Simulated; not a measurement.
Question: Coulomb parameter of the 5f shell of the protactinium ion Pa3+ in the model configuration [Rn] 5f0.5 7s1.5, as a second difference U = [E(n + 0.5) + E(n - 0.5) - 2 E(n)] / (0.5)^2 with all orbitals relaxed. "Bare": the charge of the atom changes with n. "Screened": the 7s shell takes up the change at fixed total charge, which measures U(5f,5f) + U(7s,7s) - 2 U(5f,7s). Method: Dirac Kohn-Sham, PBE, spin-unpolarised, spherical densities, point nucleus; open shells are shared between the two j in proportion to 2j + 1; computed with a radial shooting solver on a logarithmic mesh with Libxc functionals. Estimate both.

Answer: U(bare) = 13.929 eV, U(screened by 7s) = 3.782 eV.

Cost: 5 timed runs behind this took 0.15 to 0.18 s of wall time each (median 0.17 s), on one thread (processor not recorded).
